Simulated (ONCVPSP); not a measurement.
## Building the ONCV potential for gadolinium (LDA (Perdew-Zunger), scalar-relativistic).

gadolinium (Gd), optimised norm-conserving Vanderbilt (ONCV), made with ONCVPSP 4.0.1 (LDA (Perdew-Zunger), scalar-relativistic). Core [Kr] 4d10, reference 4f8 5s2 5p6 6s2. Waves: 5s+6s: rc 1.80 bohr, ncon 5, nbas 8, qcut 7.1 1/bohr, 2 projectors; 5p: rc 2.50 bohr, ncon 4, nbas 7, qcut 4.5 1/bohr, 2 projectors, debl 3.6 Ha; d scattering state at 0.2 Ha: rc 2.30 bohr, ncon 3, nbas 6, qcut 4.8 1/bohr, 2 projectors, debl 3.7 Ha; 4f: rc 1.45 bohr, ncon 5, nbas 9, qcut 10.3 1/bohr, 1 projector. Local part: polynomial inside 1.10 bohr (lpopt 3, dvloc0 0 Ha). Core correction: none.

All-electron outer shells of the reference configuration (LDA (Perdew-Zunger), scalar-relativistic, ld1.x):

```csv
shell,level (eV),outermost node (bohr),outermost maximum (bohr)
5s,-46.20,0.66,1.21
5p,-24.41,0.70,1.37
6s,-3.81,1.63,3.50
4f,-3.10,–,0.57
```

**Question.** Does this generation succeed?

**Answer.** No. ONCVPSP 4.0.1 stopped with "sratom123: lschfb convergence ERROR n,l,iter= 4 3 4": the all-electron bound-state solver failed for one shell.

Cost: the ONCVPSP run behind this lasted 0.05 s of wall time on one thread (processor not recorded). The command was `oncvpsp.x < Gd.dat > Gd.out`.
